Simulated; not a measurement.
Nudged elastic band run: AlClFH4NO

input.yaml

```yaml
crystal:
  periodic: [false, false, false]
  atoms:
    - { symbol: Al, position_ang: [0.23933, 0.654731, 0.048294] }
    - { symbol: O, position_ang: [-0.105482, -0.117298, 1.81677] }
    - { symbol: H, position_ang: [-1.052979, -0.336864, 1.633952] }
    - { symbol: "N", position_ang: [1.590624, 0.005656, -0.868436] }
    - { symbol: H, position_ang: [2.51024, 0.448344, -0.928783] }
    - { symbol: H, position_ang: [1.528185, -0.79631, -1.500059] }
    - { symbol: F, position_ang: [-1.332909, 0.190677, -0.353602] }
    - { symbol: Cl, position_ang: [0.438781, 2.6046, 0.89674] }
    - { symbol: H, position_ang: [-0.10959, 0.726365, 2.336724] }
basis:
  gaussian: { orbitals: def2-SVP }
hamiltonian:
  xc: lda
neb:
  order_check: false
  images: 7
  f_tol: 0.03
  max_iterations: 60
  final_atoms:
    - { symbol: Al, position_ang: [0.23655897, 0.65245529, 0.04601799] }
    - { symbol: O, position_ang: [-0.10659699, -0.11712632, 1.81640116] }
    - { symbol: H, position_ang: [-1.05450992, -0.3390702, 1.64196276] }
    - { symbol: "N", position_ang: [1.59010033, 0.00602265, -0.8692433] }
    - { symbol: H, position_ang: [1.53225943, -0.7932466, -1.50458505] }
    - { symbol: H, position_ang: [2.51024449, 0.44912654, -0.92249857] }
    - { symbol: F, position_ang: [-1.33453552, 0.19257152, -0.35967264] }
    - { symbol: Cl, position_ang: [0.44064801, 2.60000774, 0.90021336] }
    - { symbol: H, position_ang: [-0.10796879, 0.72916037, 2.33300429] }
  initial_path:
    images:
      - { positions_ang: [[0.23933, 0.654731, 0.048294], [-0.105482, -0.117298, 1.81677], [-1.052979, -0.336864, 1.633952], [1.590624, 0.005656, -0.868436], [2.51024, 0.448344, -0.928783], [1.528185, -0.79631, -1.500059], [-1.332909, 0.190677, -0.353602], [0.438781, 2.6046, 0.89674], [-0.10959, 0.726365, 2.336724]] }
      - { positions_ang: [[0.17462154, 0.51196837, 0.02287512], [-0.10678651, -0.12569693, 1.87800182], [-1.05394296, -0.34616234, 1.80937166], [1.6116926, 0.00945843, -0.88984267], [2.39779209, 0.10969293, -1.02004694], [1.70235136, -0.3689056, -1.40292827], [-1.3593195, 0.22427921, -0.4998902], [0.40212111, 2.54235207, 0.92641841], [-0.06232974, 0.82291485, 2.25764107]] }
      - { positions_ang: [[0.10991308, 0.36920574, -0.00254375], [-0.10809102, -0.13409586, 1.93923363], [-1.05490693, -0.35546068, 1.98479132], [1.63276121, 0.01326087, -0.91124935], [2.28534419, -0.22895814, -1.11131088], [1.87651773, 0.0584988, -1.30579754], [-1.38573, 0.25788142, -0.64617839], [0.36546123, 2.48010414, 0.95609682], [-0.01506948, 0.91946471, 2.17855815]] }
      - { positions_ang: [[0.04520462, 0.22644311, -0.02796263], [-0.10939552, -0.14249479, 2.00046545], [-1.05587089, -0.36475902, 2.16021098], [1.65382981, 0.0170633, -0.93265602], [2.17289628, -0.56760922, -1.20257483], [2.05068409, 0.48590321, -1.20866682], [-1.4121405, 0.29148363, -0.79246659], [0.32880134, 2.41785622, 0.98577523], [0.03219077, 1.01601456, 2.09947522]] }
      - { positions_ang: [[-0.01950383, 0.08368048, -0.0533815], [-0.11070003, -0.15089372, 2.06169727], [-1.05683486, -0.37405737, 2.33563064], [1.67489841, 0.02086573, -0.9540627], [2.06044837, -0.90626029, -1.29383877], [2.22485045, 0.91330761, -1.11153609], [-1.438551, 0.32508584, -0.93875479], [0.29214145, 2.35560829, 1.01545364], [0.07945103, 1.11256442, 2.0203923]] }
      - { positions_ang: [[0.04451187, 0.22587419, -0.02853163], [-0.10967427, -0.14245187, 2.00037324], [-1.05625362, -0.36531057, 2.16221367], [1.65369889, 0.01715496, -0.93285785], [1.92840113, -0.87800687, -1.34652534], [2.29619896, 0.79726234, -1.06427671], [-1.41254713, 0.29195726, -0.79398425], [0.32926809, 2.41670815, 0.98664357], [0.03259608, 1.01671341, 2.0985453]] }
      - { positions_ang: [[0.10852757, 0.36806789, -0.00368176], [-0.10864851, -0.13401002, 1.93904922], [-1.05567239, -0.35656378, 1.9887967], [1.63249937, 0.01344419, -0.911653], [1.7963539, -0.84975344, -1.39921191], [2.36754747, 0.68121707, -1.01701733], [-1.38654326, 0.25882868, -0.64921371], [0.36639473, 2.47780801, 0.9578335], [-0.01425888, 0.92086239, 2.17669829]] }
      - { positions_ang: [[0.17254327, 0.51026159, 0.02116812], [-0.10762275, -0.12556817, 1.87772519], [-1.05509115, -0.34781699, 1.81537973], [1.61129985, 0.00973342, -0.89044815], [1.66430666, -0.82150002, -1.45189848], [2.43889598, 0.56517181, -0.96975795], [-1.36053939, 0.2257001, -0.50444318], [0.40352137, 2.53890788, 0.92902343], [-0.06111383, 0.82501138, 2.25485129]] }
      - { positions_ang: [[0.23655897, 0.65245529, 0.04601799], [-0.10659699, -0.11712632, 1.81640116], [-1.05450992, -0.3390702, 1.64196276], [1.59010033, 0.00602265, -0.8692433], [1.53225943, -0.7932466, -1.50458505], [2.51024449, 0.44912654, -0.92249857], [-1.33453552, 0.19257152, -0.35967264], [0.44064801, 2.60000774, 0.90021336], [-0.10796879, 0.72916037, 2.33300429]] }
```

Run as:

```bash
$ dft run input.yaml --threads 2 --pin off --max-ram 3072MiB --backend cpu --events-out ev --progress --plain --runs-dir out
```

Output, in part (warnings, iteration lines, the closing report on the highest movable image, with atoms numbered from 0):

```
NEB end point (image 0): max|allowed force component| = 1.168e-2 eV/Å (the criterion of neb.relax_end_points is 1.000e-2)
NEB end point (image 8): max|allowed force component| = 1.980e-2 eV/Å (the criterion of neb.relax_end_points is 1.000e-2)
NEB iter   1: max|band force component| = 1.913e2 eV/Å  barrier→ = 40.3278 eV  barrier← = 40.3277 eV  Δτ_max = 0.2000 Å  (244 SCF iters)
NEB iter   2: max|band force component| = 3.362e1 eV/Å  barrier→ = 8.3960 eV  barrier← = 8.3959 eV  Δτ_max = 0.2000 Å  (223 SCF iters)
NEB iter   3: max|band force component| = 2.472e1 eV/Å  barrier→ = 5.4098 eV  barrier← = 5.4097 eV  Δτ_max = 0.1971 Å  (206 SCF iters)
NEB iter   4: max|band force component| = 1.212e1 eV/Å  barrier→ = 2.5451 eV  barrier← = 2.5450 eV  Δτ_max = 0.1972 Å  (206 SCF iters)
NEB iter   5: max|band force component| = 5.562e0 eV/Å  barrier→ = 1.0249 eV  barrier← = 1.0248 eV  Δτ_max = 0.2000 Å  (205 SCF iters)
NEB iter   6: max|band force component| = 7.944e0 eV/Å  barrier→ = 1.3039 eV  barrier← = 1.3038 eV  Δτ_max = 0.1000 Å  (199 SCF iters)
NEB iter   7: max|band force component| = 2.847e0 eV/Å  barrier→ = 0.3926 eV  barrier← = 0.3925 eV  Δτ_max = 0.1944 Å  (192 SCF iters)
NEB iter   8: max|band force component| = 1.069e0 eV/Å  barrier→ = 0.2589 eV  barrier← = 0.2589 eV  Δτ_max = 0.1970 Å  (197 SCF iters)
NEB iter   9: max|band force component| = 7.128e-1 eV/Å  barrier→ = 0.1440 eV  barrier← = 0.1439 eV  Δτ_max = 0.1061 Å  (196 SCF iters)
NEB iter  10: max|band force component| = 2.247e-1 eV/Å  barrier→ = 0.1201 eV  barrier← = 0.1201 eV  CI = image 4  Δτ_max = 0.0909 Å  (190 SCF iters)
NEB iter  11: max|band force component| = 2.679e-1 eV/Å  barrier→ = 0.1210 eV  barrier← = 0.1209 eV  CI = image 4  Δτ_max = 0.0328 Å  (190 SCF iters)
NEB iter  12: max|band force component| = 2.080e-1 eV/Å  barrier→ = 0.1203 eV  barrier← = 0.1202 eV  CI = image 4  Δτ_max = 0.0228 Å  (193 SCF iters)
NEB iter  13: max|band force component| = 7.142e-2 eV/Å  barrier→ = 0.1197 eV  barrier← = 0.1196 eV  CI = image 4  Δτ_max = 0.0251 Å  (192 SCF iters)
NEB iter  14: max|band force component| = 3.683e-2 eV/Å  barrier→ = 0.1192 eV  barrier← = 0.1191 eV  CI = image 4  Δτ_max = 0.0352 Å  (181 SCF iters)
NEB iter  15: max|band force component| = 8.650e-2 eV/Å  barrier→ = 0.1189 eV  barrier← = 0.1188 eV  CI = image 4  Δτ_max = 0.0134 Å  (188 SCF iters)
NEB iter  16: max|band force component| = 4.126e-2 eV/Å  barrier→ = 0.1187 eV  barrier← = 0.1187 eV  CI = image 4  Δτ_max = 0.0177 Å  (166 SCF iters)
NEB iter  17: max|band force component| = 2.517e-2 eV/Å  barrier→ = 0.1187 eV  barrier← = 0.1186 eV  CI = image 4  Δτ_max = 0.0000 Å  (388 SCF iters)
Total energy: -25319.75167231 eV, -930.4837116135 hartree
Atom 0 at     0.194224     0.730968     0.014586 Å, force     0.002130     0.001960     0.005178 eV/Å
Atom 1 at    -0.012153    -0.204277     1.702666 Å, force    -0.000519     0.005053     0.009531 eV/Å
Atom 2 at    -0.959244    -0.468903     1.604846 Å, force     0.002546     0.000428    -0.003940 eV/Å
Atom 3 at     1.545603     0.031315    -0.871854 Å, force    -0.000264    -0.004028    -0.003043 eV/Å
Atom 4 at     2.158562    -0.688265    -0.481756 Å, force     0.000422     0.000716    -0.000089 eV/Å
Atom 5 at     1.891080     0.345015    -1.780902 Å, force     0.000982     0.002673    -0.000309 eV/Å
Atom 6 at    -1.404365     0.402550    -0.395472 Å, force    -0.004721     0.002075    -0.003851 eV/Å
Atom 7 at     0.307408     2.625408     1.010336 Å, force    -0.000927    -0.003460    -0.004369 eV/Å
Atom 8 at    -0.014917     0.606091     2.279148 Å, force     0.000351    -0.005417     0.000893 eV/Å
Dipole moment:     0.147790    -0.455591     0.405034 e Å
```

It converged. A vibrational analysis at the climbing image gives one clearly imaginary mode, 192i cm⁻¹: a first-order saddle point.

Final band:

```tsv
image	path coordinate (Å)	energy (kcal/mol)
0	0.00	0.0
1	0.48	0.5
2	0.96	1.4
3	1.44	2.3
4	1.92	2.7
5	2.37	2.3
6	2.82	1.3
7	3.27	0.4
8	3.72	0.0
```

Run time: 120 s on 2 threads of Intel(R) Xeon(R) CPU @ 2.60GHz (Ice Lake) (shared host), peak memory 0.15 GiB.
